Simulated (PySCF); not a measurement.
Stationary points of Hg2Cl2 at multiplicity 1, optimised with PBE0-D3(BJ)/def2-SVP with def2 ECPs, restricted, density fitting as run in PySCF. Energies in kcal/mol relative to structure 1; the second column of energies is the same functional in def2-TZVP with def2 ECPs, all at the same geometries.

Structure 1:

```xyz
4

Hg     0.0004     0.0006    -0.8302
Hg    -0.0017     0.0004     2.5874
Cl     2.2889     0.0003    -0.8726
Cl    -2.2880    -0.0018    -0.8770
```
Charge 0, spin multiplicity 1.

Structure 2:

```xyz
4

Hg     0.0000     0.0000    -1.2999
Hg     0.0000     0.0000     1.2999
Cl     0.0000     0.0000    -3.6299
Cl     0.0000     0.0000     3.6299
```
Charge 0, spin multiplicity 1.

Structure 3:

```xyz
4

Hg    -0.0280    -0.0103    -1.9956
Hg    -0.0289    -0.0114     1.9971
Cl     1.3387    -1.0680    -0.0008
Cl    -1.3962     1.0465    -0.0008
```
Charge 0, spin multiplicity 1.

| structure | point group | nature | def2-SVP | def2-TZVP with def2 ECPs |
|---|---|---|---|---|
| 1 Cl2Hg + Hg | C2v | very flat minimum (lowest mode 13 cm⁻¹; its symmetry is not resolved) | 0.0 | 0.0 |
| 2 Cl2Hg2 | D∞h | minimum | 0.7 | -3.5 |
| 3 Cl2Hg2 | D2h | first-order saddle, 81i cm⁻¹ | 42.6 | 49.5 |

The restricted solution of structure 3 (HOMO–LUMO gap 1.7 eV) fails the stability test towards an unrestricted one, while those of 1 and 2 pass. An unrestricted run fell back to the same energy with ⟨S²⟩ = 0, so the values for 3 are those of the restricted solution, and a lower spin-broken one is not ruled out.

Spin–orbit coupling is left out, which matters for heavy atoms.
